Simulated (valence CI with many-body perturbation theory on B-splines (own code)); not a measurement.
The numbers below are computed, except where a source is named.
**Db LVI: input, log and results**

The program does CI of the valence electrons with many-body perturbation theory for a frozen closed Dirac-Fock core.

Command, and the settings that its task file holds:

```sh
python run_cv.py task.json out
```

```
atom Db  Z=105  mass_number=268  rms_radius_fm=5.9599
core [Kr] 4d10
valence 4s4
avg = 1
basis = S
breit = 1
cap = 10000
capref = 1200
cscale = 1
de = 0.0
dress = 0
eps = 2e-08
h = 0.27
hh = 1
l2 = 3
lcore = 6
maxit = 60
n2 = 5
natural = 1
nlev = 21
nno = [2, 2, 3, 3, 2]
nroot = 26
nsp = [3, 3, 2, 2, 0]
pt2 = 1
qed = 1
rpa = 1
s1 = 1
s2 = 1
s3 = 1
screen = 1
tol = 2e-05
whole = 1
```

Question: What became of the run, and why?

Answer: It gave no result: a shell was given more electrons than it holds. The program said: "a valence shell holds more than 4l+2 electrons".
